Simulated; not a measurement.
Computed with an electronic-structure code on PBE0-D4/def2-TZVP structures; ΔE is electronic, products minus reactants. CCSD(T)/CBS is the MP2 limit (def2-TZVPP, def2-QZVPP) plus CCSD(T) − MP2 in def2-TZVPP, frozen cores. DFT in def2-TZVPP. B3LYP here is the variant with VWN-RPA as its local correlation; programs differ in this. def2 core potentials past Kr. For In outer-core shells are correlated without core-valence functions, which leaves a few kJ/mol of doubt a bond. One conformer a species, not always the lowest.

Reaction (formal exchange of groups at the Si–C bond): `OC([SiH3])O[SiH3]` + `[F][InH2]` → `[F][InH][SiH3]` + `OCO[SiH3]`

| level | ΔE (kJ/mol) |
| --- | --- |
| PBE-D4 | -58.6 |
| ωB97X-V | -51.7 |
| r2SCAN | -57.5 |
| PBE0 | -64.8 |
| B3LYP | -61.7 |
| MP2/def2-QZVPP | -56.4 |
| SCS-MP2/def2-QZVPP | -55.4 |
| CCSD/CBS(def2) | -58.7 |

Question: What does CCSD(T)/CBS give? (Estimate.)

Answer: Computed: -56.6 kJ/mol. The listed levels differ from it by -2.0, 4.9, -0.9, -8.2, -5.1, 0.2, 1.2, -2.1 kJ/mol.

Largest T1 diagnostic among the species: 0.016.

In def2-TZVPP, CCSD(T) changes the Hartree–Fock value by +7.7 kJ/mol (the triples alone add +2.1 kJ/mol) and MP2 changes it by +6.8 kJ/mol. The D4 term adds +7.7 kJ/mol with B3LYP and +4.2 kJ/mol with PBE0; it sums over pairs of atoms, weighted by their polarisabilities, and B3LYP, whose exchange is more repulsive, gets the larger term.

CCSD(T)/CBS has its own doubt, a few kJ/mol and more with outer-core shells, so smaller differences from it don't rank the levels.

Wall times of runs on species here (4 to 13 atoms): PBE-D4/def2-TZVPP single point (4 runs), 0.9 to 3.4 s each on 2 to 4 threads; wB97X-V/def2-TZVPP single point (4 runs), 2 to 12 s each on 2 to 4 threads; CCSD(T)/def2-QZVPP single point, 46 s on 2 threads; CCSD(T)/def2-TZVPP single point (4 runs), 5.5 s to 5.6 min each on 2 to 4 threads. The processor was Arm Neoverse V1 (where recorded). Some hosts were shared with other jobs. The program was a development build.
